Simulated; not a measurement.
Reactions of Cl2H2OSn (`[OH][SnH]([Cl])[Cl]`).

Gas-phase electronic energies from the program, PBE0-D4/def2-TZVP geometries. CCSD(T)/CBS adds triple-zeta CCSD(T) − MP2 to the extrapolated MP2 energy (def2 sets, frozen cores). This one scheme is used for every species. Functionals use def2-TZVPP. def2 core potentials past Kr. For Br, Ga, Ge, Sn outer-core shells are correlated without core-valence functions, which leaves a few kJ/mol of doubt a bond. Scalar relativity is left out up to krypton. Each species was taken in one conformer, which may not be the lowest.

```csv
reaction,PBE0-D4 (kJ/mol),CCSD(T)/CBS(def2) (kJ/mol)
`[OH][SnH]([Cl])[Cl]` + `O[SiH2]CBr` → `[OH][Sn]([Cl])([Cl])[Br]` + `C[SiH2]O`,-152,-154
`[OH][SnH]([Cl])[Cl]` + `S=CS` → `[SH][SnH]([Cl])[Cl]` + `OC=S`,-26,-15
`[OH][SnH]([Cl])[Cl]` + H–F → `[F][SnH]([Cl])[Cl]` + H₂O,-25,-23
`[OH][SnH]([Cl])[Cl]` + CH₃SH → `C[S][SnH]([Cl])[Cl]` + H₂O,-49,-46
`[OH][SnH]([Cl])[Cl]` + `F[SiH3]` → `[OH][SnH]([Cl])[SiH2]F` + HCl,66,75
`[OH][SnH]([Cl])[Cl]` + `COB[SiH3]` → `C[O][SnH]([OH])[Cl]` + `[SiH3]BCl`,123,116
`[OH][SnH]([Cl])[Cl]` + `C#[C][GaH][Cl]` → `C#[C][SnH]([Cl])[Cl]` + `[OH][GaH][Cl]`,-14,-16
`[OH][SnH]([Cl])[Cl]` + `CSC` → `C[S][SnH]([Cl])[Cl]` + CH₃OH,5,13
`[OH][SnH]([Cl])[Cl]` + CH₃NH₂ → `C[NH][SnH]([Cl])[Cl]` + H₂O,18,14
`[OH][SnH]([Cl])[Cl]` + `[SH][GeH3]` → `[OH][SnH2][Cl]` + `[SH][GeH2][Cl]`,14,19
```

Largest T1 diagnostic: 0.018, for `S=CS`.

Wall times of runs on species here (2 to 11 atoms): PBE0-D4/def2-TZVPP single point (28 runs), 0.15 to 12 s each on 2 to 4 threads; PBE0-D4/def2-TZVP vibrational analysis (24 runs), 0.8 s to 2.2 min each on 2 to 4 threads, plus one NVIDIA H100 GPU for one of the runs. They ran on various AMD EPYC, Arm Neoverse and Intel Xeon processors (where recorded). Some hosts and some GPUs were shared with other jobs. The program was a development build.
